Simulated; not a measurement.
Input:

Input:
```yaml
crystal:
  periodic: [false, false, false]
  atoms:
    - {symbol: Au, position_ang: [-0.00000000, -0.00000000, -0.39913160]}
    - {symbol: Cl, position_ang: [0.00000000, 0.00000000, 1.85478802]}
basis:
  gaussian:
    orbitals: def2-TZVPP
hamiltonian:
  xc: pbe
magnetization: {spin_polarized: false}
correlation: {method: rpa, electrons: outside_noble_gas}
```

What final total energy does it print?

-595.09913 Eh (RPA@PBE/def2-TZVPP). The basis has 98 functions.
